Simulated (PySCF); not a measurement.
Two species compared at the same levels of theory.

First species: BMe2(nacnacH), C5H11BN2.
SMILES: `CB1(C)NC=CC=N->1`

Second species: C2H5NS.
Atom-mapped SMILES: `[H]/[N:1]=[CH:2]/[CH2:3][SH:4]` (hydrogens: H5 on N1; H6 on C2; H7, H8 on C3; H9 on S4)

Structure used (PBE0-D3(BJ)/def2-SVP), in Å, numbered top down from 1:
```
atom  x, y, z in Å
N1     1.6361    0.2321    0.6507
C2     0.6686   -0.3824    0.1095
C3    -0.7456   -0.0236    0.4308
S4    -1.5937    0.6455   -1.0371
H5     2.5281   -0.1234    0.2942
H6     0.7861   -1.1799   -0.6504
H7    -1.3249   -0.9203    0.7022
H8    -0.7727    0.6869    1.2689
H9    -0.7958    1.7269   -1.1730
```

Levels: CAM-B3LYP/def2-SVPD for HOMO energy, LUMO energy, HOMO–LUMO gap and static isotropic polarisability; TDDFT CAM-B3LYP/def2-SVPD for lowest singlet excitation; TDA CAM-B3LYP/def2-SVPD for lowest triplet excitation (Tamm–Dancoff). Geometries: PBE0-D3(BJ)/def2-SVP. Each species is one conformer at its optimised geometry, gas phase, non-relativistic unless stated; the electronic structure was computed with PySCF and density fitting.

The conformers computed, where there is a choice (atom-mapped SMILES and torsion angles):
- `[H]/[N:1]=[CH:2]/[CH2:3][SH:4]`: N1–C2–C3–S4 115°, H–S4–C3–C2 -63°

Values for the first species:

```
HOMO energy                              : -6.93 eV
LUMO energy                              : -0.20 eV
HOMO–LUMO gap                            : 6.73 eV
Lowest singlet excitation                : 3.64 eV
Lowest triplet excitation (Tamm–Dancoff) : 2.40 eV
Static isotropic polarisability          : 92.2 au
```

Problem. Estimate the same properties for the second species, and the change in each.

Solution. 
```
                                property     first    second  second less first
                             HOMO energy  -6.93 eV  -8.53 eV           -1.60 eV
                             LUMO energy  -0.20 eV   0.44 eV           +0.64 eV
                           HOMO–LUMO gap   6.73 eV   8.97 eV           +2.24 eV
               lowest singlet excitation   3.64 eV   5.30 eV           +1.66 eV
lowest triplet excitation (Tamm–Dancoff)   2.40 eV   4.51 eV           +2.11 eV
         static isotropic polarisability   92.2 au   55.2 au           -37.0 au
```

On the first: No computed singlet falls in the visible range (750 to 380 nm, 1.65 to 3.26 eV); S1 lies 0.38 eV above its blue end. S1 lies 3.09 eV below the HOMO–LUMO gap; its leading configuration is HOMO→LUMO, weight 0.99.

On the second: In wavenumbers S1 is 42800 cm⁻¹ (1 eV = 8065.54 cm⁻¹). No computed singlet falls in the visible range (750 to 380 nm, 1.65 to 3.26 eV); S1 lies 2.04 eV above its blue end.

Cost: of two timed runs behind this (TDDFT CAM-B3LYP/def2-SVPD; inputs of 9 to 19 atoms), the shorter took 41 s of wall time and the longer 73 s, on one thread of Arm Neoverse V2 (where recorded). Some hosts were shared with other jobs, which can slow a run.
